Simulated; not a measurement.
The scandium ion Sc2+, configuration [Ar] 3d1.

Calculated with a radial shooting solver on a logarithmic mesh with Libxc functionals: scalar-relativistic Kohn-Sham, PBE, spin-unpolarised, spherical densities, finite nucleus; Fermi nuclear charge, rms radius 3.5459 fm.

Energy parts (eV):
total: -20771.330
kinetic: 20929.789
electron-nucleus: -49051.968
Hartree: 8400.018
exchange-correlation: -1049.169

Orbitals (lengths in bohr, moments of r in powers of bohr):
orbital	occ.	eigenvalue (eV)	<r^2>
1s	2	-4412.988	0.007176
2s	2	-489.7928	0.1396
2p	6	-403.7482	0.1169
3s	2	-70.4017	1.328
3p	6	-48.9514	1.590
3d	1	-17.9115	3.145

The highest occupied level is 3d at -17.912 eV. Summed over all electrons, <r^2> = 16.33 bohr^2, which gives a Langevin (diamagnetic) susceptibility term of -12.9 x 10^-6 cm^3/mol. For comparison, the ionisation energy in NIST's Atomic Spectra Database is 24.757 eV (measured). In exact Kohn-Sham theory the highest level is minus the ionisation energy, but local and semilocal functionals leave it too shallow, through self-interaction and a potential that decays too fast; potentials with the right tail come closer. The density falls to 0.001 e/bohr^3 at r = 3.11 bohr. The electron density at the nucleus is 7293 e/bohr^3 (large components only).

Beside tabulated values, note that spin-unpolarised runs miss the spin-polarisation part of the exchange energy of open shells.

Cost: the calculation behind this took 0.05 s of wall time on one thread (processor not recorded).
